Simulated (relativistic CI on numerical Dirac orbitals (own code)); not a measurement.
Computed by Dirac-Coulomb-Breit CI, KLI orbitals optimised for each configuration, model QED, unscaled Slater integrals (own radial code, finite nucleus).

The strongest absorption lines from the ground level of an ion, among the configurations computed and to levels below about 914 eV (vacuum wavelength in nm, gf): 2.9190 (0.22), 3.8425 (1.1), 5.2776 (4), 8.0411 (3.1), 10.426 (0.026).

**Question.** Which ion is it?
A. Cf30+
B. Cf28+
C. Rf36+
D. Md33+

**Answer.** A. Cf30+ has 68 electrons and the ground level 5s2 5p6 1S_0; the strongest line goes to 5s2 5p5 5d 1P°_1. The pattern of lines fixes the number of electrons, and along that sequence the line energies rise steadily with the charge (about as its square where n changes within one kind of shell, about linearly where n is kept but much faster in heavy ions where fine structure, which grows about as Z⁴, sets the gap, and irregularly where shells cross), which fixes Z. Configurations outside the model, such as inner-shell arrays, can give stronger lines. At this charge energies of transitions that change n are usually good to better than 1 %, and those within a shell (Δn = 0) to a few per cent.

LS names give the leading component of a level, which can be under half, so a name can repeat, a term be missing and a line seem to break the LS rules.

The run behind this needed 1.9 s (wall time) on one thread of Intel Xeon Platinum 8375C (Ice Lake). The host was shared with other jobs.
